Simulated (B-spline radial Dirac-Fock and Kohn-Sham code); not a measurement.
# Auger decay of the 2p3/2 hole in Cm³⁺

System: curium as Cm³⁺ in the configuration [Rn] 5f7.

Level of theory: one-electron (LDA, Dirac) transition rates at Dirac-Fock energies; a radial finite-basis atomic code. Kinetic energies are configuration averages from the vacuum level; the two-hole energies are estimated from single-hole states.

| transition | kinetic energy (eV) | width (meV) | share (%) |
| --- | --- | --- | --- |
| L3-M1M3 | 7663.3 | 150 | 3.1 |
| L3-M2M3 | 8048.1 | 258 | 5.4 |
| L3-M2M5 | 8872.8 | 89.0 | 1.8 |
| L3-M3M3 | 9152.9 | 280 | 5.8 |
| L3-M3M4 | 9765.5 | 320 | 6.6 |
| L3-M3M5 | 9987.9 | 398 | 8.3 |
| L3-M4M5 | 10588.9 | 853 | 17.7 |
| L3-M5M5 | 10808.2 | 528 | 11.0 |
| L3-M3N2 | 12526.7 | 62.8 | 1.3 |
| L3-M3N3 | 12829.1 | 119 | 2.5 |
| L3-M3N4 | 13115.6 | 74.8 | 1.6 |
| L3-M3N5 | 13170.8 | 91.3 | 1.9 |
| L3-M5N3 | 13662.1 | 71.4 | 1.5 |
| L3-M4N5 | 13788.9 | 140 | 2.9 |
| L3-M5N4 | 13949.2 | 170 | 3.5 |
| L3-M5N5 | 14005.5 | 199 | 4.1 |

The listed channels hold 79 % of the non-radiative rate. Summed by principal shells, of 4.81 eV in all: LMM 62.5 %, LMN 27.5 %, LMO 5.5 %, LNN 2.8 %, LNO 1.1 %, LMP 0.4 %.

Values without a named source are computed, but for edge energies of neutral atoms, which are taken from tables.
